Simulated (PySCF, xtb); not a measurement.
C7H8, SMILES C12C3CC4C(C13)C42. One conformer was computed; it need not be the lowest.

Harmonic wavenumbers (cm⁻¹) from GFN2-xTB run with xtb at its own minimum, in rising order: 374, 523, 674, 715, 755, 821, 845, 870, 906, 914, 968, 969, 973, 986, 991, 994, 1022, 1049, 1049, 1065, 1075, 1133, 1138, 1175, 1205, 1219, 1268, 1279, 1391, 1412, 1476, 2974, 2990, 3088, 3091, 3106, 3114, 3118, 3124.

Problem. What does PySCF with PBE-D3(BJ)/def2-SVP give at its own minimum? (Estimate from the structure and the level; the computed values follow.)

Solution. 387, 521, 657, 690, 705, 722, 773, 795, 828, 845, 898, 900, 908, 940, 966, 978, 986, 993, 1013, 1021, 1033, 1084, 1139, 1166, 1194, 1227, 1247, 1250, 1337, 1366, 1407, 2979, 3033, 3121, 3124, 3131, 3141, 3143, 3151. Paired by order, the mean absolute difference is 39 cm⁻¹ and the zero-point energies are 79.8 and 78.3 kcal/mol.
